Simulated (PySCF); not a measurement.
## Löwdin shares of the frontier orbitals

tert-butylbenzene, C10H14.
Structure used (PBE0-D3(BJ)/def2-SVP), in Å, numbered top down from 1:
```
atom  x, y, z in Å
C1    -1.9278   -1.1500   -0.8060
C2    -1.3468    0.0538   -0.0499
C3    -1.5708    1.3327   -0.8699
C4    -2.0942    0.1952    1.2764
C5     0.1553   -0.1573    0.1538
C6     0.7485   -0.2142    1.4197
C7     2.1227   -0.4087    1.5687
C8     2.9390   -0.5516    0.4512
C9     2.3655   -0.4975   -0.8192
C10    0.9952   -0.3034   -0.9611
H11   -1.4618   -1.2744   -1.7945
H12   -1.7698   -2.0815   -0.2411
H13   -3.0112   -1.0210   -0.9599
H14   -1.1513    2.2091   -0.3525
H15   -2.6477    1.5074   -1.0235
H16   -1.0975    1.2707   -1.8610
H17   -3.1672    0.3463    1.0837
H18   -1.7367    1.0588    1.8577
H19   -1.9929   -0.7059    1.9004
H20    0.1366   -0.1062    2.3159
H21    2.5550   -0.4488    2.5717
H22    4.0146   -0.7041    0.5666
H23    2.9914   -0.6075   -1.7083
H24    0.5708   -0.2648   -1.9675
```

Method used: TDDFT CAM-B3LYP/def2-SVPD, vertical, gas phase, core orbitals frozen in the response in PySCF.

Frontier orbitals with the atoms that hold most of them (Löwdin shares over 4%, at most four atoms; ? is withheld):

```tsv
orbital	ε (eV)	atoms
LUMO+2	1.25	C3 10%, C1 10%, C4 10%, C6 5%
LUMO+1	0.99	C9 19%, C6 18%, C5 17%, C8 17%
LUMO	0.88	C7 21%, C10 21%, C8 12%, C5 11%
HOMO	-8.17	?
HOMO-1	-8.42	?
HOMO-2	-10.36	C2 16%, C4 12%, C3 9%, C1 9%
HOMO-3	-10.51	C2 18%, C5 16%, C4 9%, C10 8%
```

Question: Which atoms hold the HOMO-1, and with what shares?

Answer: C9 (bonded to 2 C and H) 22%; C6 (bonded to 2 C and H) 22%; C10 (bonded to 2 C and H) 18%; C7 (bonded to 2 C and H) 18%.

Question: Which atoms hold the HOMO, and with what shares?

Answer: C8 (bonded to 2 C and H) 23%; C5 (bonded to 3 C) 22%; C10 (bonded to 2 C and H) 13%; C7 (bonded to 2 C and H) 12%.

Question: The HOMO–LUMO gap is 9.05 eV. Where does the response calculation put the lowest singlet, and from which orbitals?

Answer: S1 is at 5.43 eV (f = 0.0013), 3.62 eV below the gap, made of HOMO→LUMO (34%), HOMO-1→LUMO+1 (23%), HOMO→LUMO+1 (22%). Without the coupling terms of the response equations the lowest excitation would equal the gap.

Next come S2 at 6.09 eV (f 0.019), HOMO→LUMO+1 (33%), HOMO→LUMO (30%), HOMO-1→LUMO (24%); S3 at 6.90 eV (f 0.0002), HOMO→LUMO+2 (77%), HOMO→LUMO+3 (18%); S4 at 6.99 eV (f 0.613), HOMO-1→LUMO+1 (55%), HOMO→LUMO (29%), HOMO-1→LUMO (8%); S5 at 7.01 eV (f 0.690), HOMO-1→LUMO (45%), HOMO→LUMO+1 (40%).

Run time: the TDDFT CAM-B3LYP/def2-SVPD run behind this (24 atoms in its input) needed 6.3 min of wall time on one thread (processor not recorded).
